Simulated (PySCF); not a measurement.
Species: C7H7O (doublet state).
Structure used (GFN2-xTB), in Å, numbered top down from 1:
```xyz
15
C7H7O angstrom
C      2.0449   -0.1870   -0.1280
C      0.5854   -0.2818    0.1031
C     -0.2754   -1.2887    0.0179
C     -1.6402   -0.6819    0.3555
C     -1.9593    0.2300   -0.8207
C     -1.1256    1.2383   -0.7932
C     -0.2839    0.9280    0.4777
O     -1.2669    0.3072    1.3090
H      2.2471    0.5268   -0.9270
H      2.4525   -1.1560   -0.4042
H      2.5496    0.1671    0.7709
H     -0.1253   -2.3155   -0.2439
H     -2.4182   -1.3415    0.7206
H     -0.9789    2.0879   -1.4229
H      0.1897    1.7750    0.9633
```

As a line formula: `CC1=C[C@@H]2[C]=C[C@H]1O2` [radical].

The calculation used PySCF 2.14.0, UKS B3LYP, pcH-1 on C H O, non-relativistic, mean-field spin-orbit, GIAO. Geometry: GFN2-xTB; no solvent, vibrations or thermal averaging. The geometry wasn't refined by DFT: couplings that depend on bond lengths, twists or pyramidal angles can differ widely from those at the functional's own minimum. The SCF solution wasn't tested for stability.

The isotropic 13C couplings are +465.3, +56.0, +52.0, +28.5, -6.7, +6.2, +0.6 MHz. Assign them to C1; C2; C3; C4; C5; C6; C7.

| site | a_iso (MHz) | ρ(0) (bohr⁻³) | position | distance from C5 (Å) | spin population | largest \|T\| (MHz) |
| --- | --- | --- | --- | --- | --- | --- |
| C1 | +0.6 | +0.0006 | 4 bonds from C5 | 4.09 | 0.00 | 0.4 |
| C2 | -6.7 | -0.0059 | 3 bonds from C5 | 2.76 | 0.00 | 1.4 |
| C3 | +6.2 | +0.0055 | 2 bonds from C5 | 2.42 | +0.01 | 2.2 |
| C4 | +56.0 | +0.0498 | 1 bond from C5 | 1.52 | +0.01 | 15.4 |
| C5 | +465.3 | +0.4139 | largest spin population | 0.00 | +1.00 | 128.4 |
| C6 | +28.5 | +0.0253 | 1 bond from C5 | 1.31 | -0.15 | 25.3 |
| C7 | +52.0 | +0.0462 | 2 bonds from C5 | 2.23 | +0.09 | 14.8 |

ρ(0) is the spin density at the nucleus and T the dipolar tensor; entries for several nuclei are means. Largest spin populations (Mulliken): C5 (+1.00), C6 (-0.15) and C7 (+0.09). C5 is the only atom above +0.15.

Means are taken over nuclei equivalent by connectivity, which assumes that they swap fast.

Time: 64 s of wall time (grids of density and orbitals included); peak memory 0.97 GiB. Hardware: one thread of an Arm Neoverse V1, no GPU (shared host).
